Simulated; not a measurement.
**Molecular dynamics of H$_{4}$CO**

Input file:

```yaml
accuracy: low
crystal:
  lattice:
    - [7.380323, 0.0, 0.0]
    - [0.0, 7.380323, 0.0]
    - [0.0, 0.0, 7.380323]
  atoms:
    - { symbol: C, position: [0.19866219, 0.65695849, 0.27007512] }
    - { symbol: O, position: [0.30304849, 0.70606416, 0.42540188] }
    - { symbol: H, position: [0.05925722, 0.70363805, 0.29012824] }
    - { symbol: H, position: [0.42399785, 0.74519393, 0.38708391] }
    - { symbol: H, position: [0.25097807, 0.72054696, 0.1465634] }
    - { symbol: H, position: [0.19752846, 0.50975129, 0.24957789] }
    - { symbol: C, position: [0.80625761, 0.46198366, 0.56363383] }
    - { symbol: O, position: [0.97212417, 0.53564624, 0.6388397] }
    - { symbol: H, position: [0.75463826, 0.35676052, 0.65437151] }
    - { symbol: H, position: [1.06894943, 0.51032823, 0.55500035] }
    - { symbol: H, position: [0.70452156, 0.56993655, 0.55526436] }
    - { symbol: H, position: [0.83003432, 0.40389567, 0.42977393] }
    - { symbol: C, position: [0.45674978, 0.86974208, 0.87818894] }
    - { symbol: O, position: [0.43966123, 0.70092691, 0.78703831] }
    - { symbol: H, position: [0.54354112, 0.8463871, 0.99616561] }
    - { symbol: H, position: [0.36699073, 0.71729987, 0.67862356] }
    - { symbol: H, position: [0.52014858, 0.9758389, 0.79123213] }
    - { symbol: H, position: [0.32393148, 0.92224423, 0.92801522] }
    - { symbol: C, position: [-0.02232224, 0.12697971, 0.05239806] }
    - { symbol: O, position: [0.14037686, 0.19818287, 0.1279812] }
    - { symbol: H, position: [-0.11536179, 0.10453091, 0.16446843] }
    - { symbol: H, position: [0.21911649, 0.23261395, 0.02977125] }
    - { symbol: H, position: [-0.08401122, 0.22178591, -0.04346633] }
    - { symbol: H, position: [0.00032602, -0.0031646, -0.01538606] }
    - { symbol: C, position: [0.54038811, 0.06132188, 0.3631583] }
    - { symbol: O, position: [0.61572854, -0.11595558, 0.34464762] }
    - { symbol: H, position: [0.40230579, 0.05975391, 0.31034968] }
    - { symbol: H, position: [0.71655377, -0.12289452, 0.43161171] }
    - { symbol: H, position: [0.53653927, 0.10290456, 0.50565035] }
    - { symbol: H, position: [0.61867406, 0.16121472, 0.2863697] }
    - { symbol: C, position: [0.02890997, 1.01575175, 0.57678467] }
    - { symbol: O, position: [-0.11616177, 0.89061443, 0.59841587] }
    - { symbol: H, position: [-0.02587894, 1.15145799, 0.60052184] }
    - { symbol: H, position: [-0.06741578, 0.76815749, 0.61953012] }
    - { symbol: H, position: [0.13621954, 0.99099871, 0.67617646] }
    - { symbol: H, position: [0.08882057, 1.00932474, 0.44162054] }
basis:
  ecutwfc: 500.0
kpoints:
  mp_grid: { grid: [1, 1, 1] }
hamiltonian:
  xc: r2scan
scf:
  occupations: { method: fermi_dirac, width: 0.02 }
  lower_state_search: "off"
md:
  timestep: 0.5
  n_steps: 50
  ensemble: nvt_langevin
  temperature: 250.0
  initial_velocities: maxwell_boltzmann
  seed: 761774
  friction: 0.02
  masses: [{ species: H, mass: 2.014 }]
```

Command:

```bash
$ dft run input.yaml --threads 1 --pin off --max-ram 3072MiB --backend cpu --events-out ev --progress --plain --runs-dir out
```

It starts from a partly relaxed structure (largest force component 0.46 eV/Å).

Output, in part (step lines):

```
md step     0: t =     0.00 fs  T =   243.1 K  F+E_penalty+E_count = -5304.89131628 eV  E_kin = 1.131025 eV  (9 SCF iters)
md step     1: t =     0.50 fs  T =   242.9 K  F+E_penalty+E_count = -5304.86953171 eV  E_kin = 1.130238 eV  (8 SCF iters)
md step     2: t =     1.00 fs  T =   226.2 K  F+E_penalty+E_count = -5304.80938214 eV  E_kin = 1.052374 eV  (8 SCF iters)
md step     3: t =     1.50 fs  T =   208.7 K  F+E_penalty+E_count = -5304.72067507 eV  E_kin = 0.971007 eV  (8 SCF iters)
md step     4: t =     2.00 fs  T =   182.0 K  F+E_penalty+E_count = -5304.61567566 eV  E_kin = 0.846699 eV  (8 SCF iters)
md step     5: t =     2.50 fs  T =   168.7 K  F+E_penalty+E_count = -5304.51042764 eV  E_kin = 0.785023 eV  (5 SCF iters)
md step     6: t =     3.00 fs  T =   158.9 K  F+E_penalty+E_count = -5304.41703731 eV  E_kin = 0.739638 eV  (5 SCF iters)
md step     7: t =     3.50 fs  T =   144.3 K  F+E_penalty+E_count = -5304.34738739 eV  E_kin = 0.671629 eV  (5 SCF iters)
md step     8: t =     4.00 fs  T =   140.0 K  F+E_penalty+E_count = -5304.30866539 eV  E_kin = 0.651265 eV  (5 SCF iters)
md step     9: t =     4.50 fs  T =   142.0 K  F+E_penalty+E_count = -5304.29895177 eV  E_kin = 0.660828 eV  (5 SCF iters)
md step    10: t =     5.00 fs  T =   147.4 K  F+E_penalty+E_count = -5304.31406134 eV  E_kin = 0.685967 eV  (7 SCF iters)
md step    11: t =     5.50 fs  T =   154.3 K  F+E_penalty+E_count = -5304.34491367 eV  E_kin = 0.718245 eV  (5 SCF iters)
md step    12: t =     6.00 fs  T =   169.9 K  F+E_penalty+E_count = -5304.38139140 eV  E_kin = 0.790664 eV  (5 SCF iters)
md step    13: t =     6.50 fs  T =   173.2 K  F+E_penalty+E_count = -5304.41032502 eV  E_kin = 0.805924 eV  (5 SCF iters)
md step    14: t =     7.00 fs  T =   164.5 K  F+E_penalty+E_count = -5304.42457949 eV  E_kin = 0.765543 eV  (5 SCF iters)
md step    15: t =     7.50 fs  T =   172.6 K  F+E_penalty+E_count = -5304.42322950 eV  E_kin = 0.803230 eV  (5 SCF iters)
md step    16: t =     8.00 fs  T =   184.8 K  F+E_penalty+E_count = -5304.40245900 eV  E_kin = 0.859718 eV  (5 SCF iters)
md step    17: t =     8.50 fs  T =   182.8 K  F+E_penalty+E_count = -5304.36275128 eV  E_kin = 0.850488 eV  (5 SCF iters)
md step    18: t =     9.00 fs  T =   181.2 K  F+E_penalty+E_count = -5304.30675303 eV  E_kin = 0.843272 eV  (5 SCF iters)
md step    19: t =     9.50 fs  T =   169.7 K  F+E_penalty+E_count = -5304.24268107 eV  E_kin = 0.789895 eV  (5 SCF iters)
md step    20: t =    10.00 fs  T =   160.1 K  F+E_penalty+E_count = -5304.17999599 eV  E_kin = 0.745098 eV  (7 SCF iters)
md step    21: t =    10.50 fs  T =   150.0 K  F+E_penalty+E_count = -5304.12885005 eV  E_kin = 0.698153 eV  (5 SCF iters)
md step    22: t =    11.00 fs  T =   141.9 K  F+E_penalty+E_count = -5304.10396887 eV  E_kin = 0.660403 eV  (5 SCF iters)
md step    23: t =    11.50 fs  T =   151.7 K  F+E_penalty+E_count = -5304.10796068 eV  E_kin = 0.705947 eV  (5 SCF iters)
md step    24: t =    12.00 fs  T =   158.6 K  F+E_penalty+E_count = -5304.13953769 eV  E_kin = 0.737857 eV  (5 SCF iters)
md step    25: t =    12.50 fs  T =   175.1 K  F+E_penalty+E_count = -5304.19198429 eV  E_kin = 0.814633 eV  (5 SCF iters)
md step    26: t =    13.00 fs  T =   195.5 K  F+E_penalty+E_count = -5304.25407956 eV  E_kin = 0.909938 eV  (5 SCF iters)
md step    27: t =    13.50 fs  T =   202.9 K  F+E_penalty+E_count = -5304.31440547 eV  E_kin = 0.944347 eV  (5 SCF iters)
md step    28: t =    14.00 fs  T =   225.3 K  F+E_penalty+E_count = -5304.36049365 eV  E_kin = 1.048393 eV  (5 SCF iters)
md step    29: t =    14.50 fs  T =   223.8 K  F+E_penalty+E_count = -5304.38787907 eV  E_kin = 1.041611 eV  (5 SCF iters)
md step    30: t =    15.00 fs  T =   231.2 K  F+E_penalty+E_count = -5304.39567407 eV  E_kin = 1.075963 eV  (8 SCF iters)
md step    31: t =    15.50 fs  T =   234.5 K  F+E_penalty+E_count = -5304.38198164 eV  E_kin = 1.091080 eV  (5 SCF iters)
md step    32: t =    16.00 fs  T =   232.6 K  F+E_penalty+E_count = -5304.35086781 eV  E_kin = 1.082419 eV  (5 SCF iters)
md step    33: t =    16.50 fs  T =   225.9 K  F+E_penalty+E_count = -5304.30830212 eV  E_kin = 1.051245 eV  (5 SCF iters)
md step    34: t =    17.00 fs  T =   209.7 K  F+E_penalty+E_count = -5304.26597355 eV  E_kin = 0.976024 eV  (5 SCF iters)
md step    35: t =    17.50 fs  T =   208.8 K  F+E_penalty+E_count = -5304.23356465 eV  E_kin = 0.971649 eV  (5 SCF iters)
md step    36: t =    18.00 fs  T =   213.8 K  F+E_penalty+E_count = -5304.21304814 eV  E_kin = 0.994856 eV  (5 SCF iters)
md step    37: t =    18.50 fs  T =   198.4 K  F+E_penalty+E_count = -5304.20790654 eV  E_kin = 0.923119 eV  (5 SCF iters)
md step    38: t =    19.00 fs  T =   198.7 K  F+E_penalty+E_count = -5304.22368772 eV  E_kin = 0.924819 eV  (5 SCF iters)
md step    39: t =    19.50 fs  T =   198.4 K  F+E_penalty+E_count = -5304.25656981 eV  E_kin = 0.923362 eV  (5 SCF iters)
md step    40: t =    20.00 fs  T =   221.8 K  F+E_penalty+E_count = -5304.30002016 eV  E_kin = 1.032150 eV  (7 SCF iters)
md step    41: t =    20.50 fs  T =   239.6 K  F+E_penalty+E_count = -5304.34632243 eV  E_kin = 1.115002 eV  (5 SCF iters)
md step    42: t =    21.00 fs  T =   244.7 K  F+E_penalty+E_count = -5304.38014521 eV  E_kin = 1.138847 eV  (5 SCF iters)
md step    43: t =    21.50 fs  T =   245.1 K  F+E_penalty+E_count = -5304.39302342 eV  E_kin = 1.140398 eV  (5 SCF iters)
md step    44: t =    22.00 fs  T =   239.1 K  F+E_penalty+E_count = -5304.37981666 eV  E_kin = 1.112478 eV  (5 SCF iters)
md step    45: t =    22.50 fs  T =   232.5 K  F+E_penalty+E_count = -5304.34037674 eV  E_kin = 1.081915 eV  (5 SCF iters)
md step    46: t =    23.00 fs  T =   215.8 K  F+E_penalty+E_count = -5304.28234558 eV  E_kin = 1.004219 eV  (5 SCF iters)
md step    47: t =    23.50 fs  T =   198.8 K  F+E_penalty+E_count = -5304.21630491 eV  E_kin = 0.925125 eV  (5 SCF iters)
md step    48: t =    24.00 fs  T =   181.1 K  F+E_penalty+E_count = -5304.15363052 eV  E_kin = 0.842749 eV  (5 SCF iters)
md step    49: t =    24.50 fs  T =   165.9 K  F+E_penalty+E_count = -5304.10271666 eV  E_kin = 0.771763 eV  (5 SCF iters)
md step    50: t =    25.00 fs  T =   148.0 K  F+E_penalty+E_count = -5304.06921241 eV  E_kin = 0.688527 eV  (7 SCF iters)
```

The run went to its last step. The mean temperature of the second half is 15 % below the set value. A run of 0.025 ps of so small a system gives no equilibrium averages. Limits of this set-up: coarse k mesh, low accuracy level.

Mean squared displacements from the first frame to the last, about the centre of mass: C 0.01 Å², O 0.01 Å², H 0.04 Å².

Last frame:

```xyz
36
Lattice="7.3803 0.0000 0.0000 0.0000 7.3803 0.0000 0.0000 0.0000 7.3803" Properties=species:S:1:pos:R:3
C 1.518 4.844 1.867
O 2.193 5.258 3.081
H 0.535 5.231 1.911
H 3.060 5.632 2.922
H 2.004 5.237 0.994
H 1.486 3.745 1.847
C 5.916 3.357 4.183
O 7.134 3.965 4.742
H 5.597 2.479 4.802
H 7.772 3.967 4.025
H 5.224 4.172 4.079
H 6.068 3.006 3.213
C 3.401 6.269 6.538
O 3.244 5.091 5.789
H 4.201 6.144 7.288
H 2.638 5.156 5.026
H 3.631 7.117 5.934
H 2.497 6.443 7.086
C -0.194 0.979 0.360
O 0.950 1.494 0.998
H -0.792 0.643 1.267
H 1.448 1.911 0.251
H -0.674 1.681 -0.237
H 0.028 0.065 -0.266
C 4.090 0.453 2.735
O 4.526 -0.879 2.675
H 3.110 0.499 2.342
H 5.335 -0.959 3.210
H 3.979 0.777 3.781
H 4.723 1.092 2.160
C 0.298 7.521 4.231
O -0.808 6.673 4.500
H -0.126 8.517 4.393
H -0.608 5.764 4.704
H 1.179 7.318 4.833
H 0.716 7.428 3.190
```

Run time: 10 min on 1 thread of Arm Neoverse V2, on a shared host, peak memory 0.77 GiB.
